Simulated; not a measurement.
## Relative stability

Two relaxed structures of C₂H₆B₂, closed shell (PBE0-D4/def2-TZVP; forces vanish, vibrations not checked).

A:

```tsv
atom	x (Å)	y (Å)	z (Å)
B1	-0.4628	1.6312	0.6986
B2	-0.4061	0.1868	0.4488
C3	-0.2342	-1.3147	0.2312
C4	0.2598	-1.8835	-0.8681
H5	-0.4299	2.7906	0.8908
H6	0.3426	1.1076	-0.2289
H7	0.1515	0.8137	1.5425
H8	-0.5835	-1.9693	1.0282
H9	0.3145	-2.9614	-0.9770
H10	0.6216	-1.2954	-1.7056
```

B:

```
10
angstrom
B 0.2190 1.6896 -0.6815
B -0.0896 0.2136 1.3840
C 0.0617 0.2597 -0.1578
C 0.0351 -0.9187 -0.8015
H -0.7435 2.3565 -0.9365
H 1.3001 2.2028 -0.7429
H -0.2197 -0.8531 1.9129
H -0.0808 1.2040 2.0599
H -0.0871 -1.8484 -0.2526
H 0.1316 -1.0102 -1.8814
```

Program: an electronic-structure code. Basis: def2-TZVPP. Cores are frozen in the correlated methods. B3LYP uses VWN-RPA correlation.

(1) Which structure is lower at CCSD(T), and by how much? (An estimate is asked for; the value comes from the calculation.)

(2) Do the other methods give the same order? (A judgement: the text doesn't fix the answer.)

T1 diagnostic: at most 0.013. The restricted Hartree–Fock reference is unstable towards an unrestricted one at one or more of these structures.

## Answers

(1) By the calculation: B, by 6.09 kcal/mol (electronic energy, against the other). By their contacts, A is C₂H₆B₂ ([CH2][CH][B]12[H][BH]1[H]2) and B is C₂H₆B₂ ([BH2][C]([BH2])[CH2]).

(2) Computed: Not all: PBE-D4 gives the other order.

```
   method  E(B) − E(A) (kcal/mol)
   PBE-D4                    1.00
r2SCAN-D4                   -1.66
  PBE0-D4                   -1.69
 B3LYP-D4                   -7.62
  wB97M-V                   -4.95
       HF                  -22.15
      MP2                   -5.38
     CCSD                   -8.14
  CCSD(T)                   -6.09
```

Labels in which every atom is bracketed show which atoms are joined, not bond orders.

For scale, one of the runs: CCSD(T)/def2-TZVPP, 208 basis functions, launched by `dft run in.yaml --threads 2 --pin off --events-out ev --progress --plain --max-ram 4352MiB`. Time: 28 s of wall clock on 2 CPU threads of an Intel Xeon 6975P-C; the host was shared. Peak host memory: 3.1 GiB.
